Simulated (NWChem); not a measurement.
|  | SMILES | formula | geometry optimised at |
|---|---|---|---|
| A | C[BH][GeH3] | CH7BGe | B3LYP/6-31G* (spherical d) |
| B | [Cu]([F])<-[C-]#[N+]C | C2H3CuFN | PBE0/def2-SVP |
| C | C1CC1C#C | C5H6 | PBE0/def2-SVP |
| D | [SiH3]S | SiH4S | PBE0-D3(BJ)/def2-TZVP |

**Question.** Rank by vertical ionisation energy (ΔSCF), lowest first, as NWChem gives it at Hartree-Fock/6-31G*.

**Answer.** B (6.17 eV), C (8.27 eV), D (8.95 eV), A (9.42 eV)
